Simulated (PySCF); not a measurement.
**Excitation energy of Ra⁺ by level of theory**

Ra⁺ [Rn] 7s1 (2S) → Ra⁺ [Rn] 7p1 (2P), as a difference of total energies. All numbers are calculated (PySCF 2.14, scalar relativity by spin-free X2C-1e, in aug-cc-pVDZ-X2C (9s8p6d1f, 70 functions)). The calculations carry no spin-orbit coupling.

```
 method  excitation energy (eV)
    UHF                   2.736
    LDA                   3.006
    PBE                   2.808
   PBE0                   2.812
 r2SCAN                   2.720
 PBEsol                   2.834
r2SCAN0                   2.810
   MN15                   3.160
```

Q: Which method comes closest to the reference value, and which is furthest?

A: The reference is 3.049 eV (measured; NIST levels, between the centres of gravity of the two terms). Closest: LDA (error -0.043 eV); furthest: r2SCAN (error -0.329 eV).
